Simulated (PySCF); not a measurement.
Run record: geometry optimisation, `C[Te][C@H](C)F`.

Computed with PBE0-D3(BJ)/def2-SVP geometry optimisation, gas phase, def2 core potentials past Kr (PySCF 2.14.0). Start geometry: GFN2-xTB. A driver script takes a list of jobs; this job's settings line and coordinates (Å) are shown.

Input:
```
{"job": {"xc": "PBE0", "basis": "def2-SVP", "d3": "d3bj", "grid": 1, "maxiter": 30, "shake": 0.01, "kind": "geom"}, "charge": 0, "multiplicity": 1}
C      2.395900     0.299850     0.031050
Te     0.558930     1.478330     0.261720
C     -0.675720    -0.325190     0.173240
C     -2.100770    -0.027100     0.166770
F     -0.342550    -1.089710     1.283420
H      2.404730    -0.120780    -0.960260
H      3.228540     0.989900     0.146790
H      2.427050    -0.439800     0.781730
H     -0.352000    -0.915460    -0.659490
H     -2.389210     0.544430    -0.705190
H     -2.709900    -0.961850     0.173780
H     -2.405330     0.539120     1.062130
```

Output:
```
step   0  E = -485.98183533  max force = 0.034296
step   1  E = -485.98690340  max force = 0.007696
step   2  E = -485.98720243  max force = 0.002874
step   3  E = -485.98726643  max force = 0.000556
step   4  E = -485.98728431  max force = 0.000543
step   5  E = -485.98730382  max force = 0.000798
step   6  E = -485.98731141  max force = 0.000467
step   7  E = -485.98731412  max force = 0.000130
optimisation converged
```

Energies in Eh; «max force» is the largest Cartesian gradient component in Eh/bohr.

Task: Give the first gradient maximum in eV/Å.

Result: With 1 Eh/bohr = 51.422 eV/Å, 1.764 eV/Å.

Task: How much energy does the optimisation release, in kJ/mol?

Result: E(step 0) − E(last step) = 0.005479 Eh, which is 14.4 kJ/mol.

Main results: final energy -485.98731 Eh after 7 steps; dipole 1.20 D.

Task: Give the final coordinates.

Result: 0.111 Å rms from the input after alignment:
```
atom  x, y, z in Å
C1     2.3802    0.5498    0.1895
Te2    0.4845    1.5664    0.1954
C3    -0.5936   -0.3198    0.3907
C4    -2.0802   -0.1035    0.4872
F5    -0.1408   -0.9893    1.4994
H6     2.5513    0.0567   -0.7755
H7     3.1657    1.2937    0.3745
H8     2.3605   -0.1820    1.0067
H9    -0.3249   -0.9211   -0.4930
H10   -2.4638    0.3775   -0.4243
H11   -2.5859   -1.0743    0.6080
H12   -2.3322    0.5248    1.3542
```

Task: How long does this job take on an Arm Neoverse V2 with one thread, no GPU, shared host? And the peak memory of the process?

Result: About 41 s, with 0.48 GiB resident at the peak, the Python interpreter and its libraries included.
Labels such as C1 count atoms from 1, the log's own numbers from 0.
